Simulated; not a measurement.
Task: The mean radii <r> (bohr) of the occupied orbitals of an atom or ion are listed with their occupations. Calculated with a radial shooting solver on a logarithmic mesh with Libxc functionals: Dirac Kohn-Sham, PBE, spin-unpolarised, spherical densities, finite nucleus; Fermi nuclear charge, rms radius of each element as measured or else 0.836 A^(1/3) + 0.57 fm.

orbital  occ.      <r>
1s1/2       2  0.01143
2s1/2       2  0.04704
2p1/2       2  0.03733
2p3/2       4  0.04918
3s1/2       2   0.1234
3p1/2       2   0.1149
3p3/2       4   0.1361
3d3/2       4   0.1165
3d5/2       6   0.1225
4s1/2       2   0.2656
4p1/2       2   0.2620
4p3/2       4   0.3018
4d3/2       4   0.2947
4d5/2       6   0.3059
4f5/2       6   0.2873
4f7/2       8   0.2926
5s1/2       2   0.5361
5p1/2       2   0.5501
5p3/2       4   0.6329
5d3/2       4   0.6865
5d5/2       6   0.7142
6s1/2       1    1.167
6p1/2       2    1.283
6p3/2       4    1.536
5f5/2       6   0.9545
5f7/2       8   0.9835
6d3/2       1    2.126

Name the element and its charge. Open shells, if any, fill j = l - 1/2 first.

Result: Z = 103, lawrencium, charge +3: Lr3+ in [Xe] 4f14 5d10 5f14 6s1 6p6 6d1. The 1s radius gives Z: for a bare nucleus <r> = (2 gamma + 1)/(2Z) with gamma = sqrt(1 - (Z/c)^2), 0.01126 bohr for Z = 103, and screening makes it slightly larger (0.01143 here). The occupations add up to 100, and the charge is Z minus that.

Timing: the run behind this needed 0.28 s on one thread of Arm Neoverse N1. The host was shared with other jobs, which can slow a run.
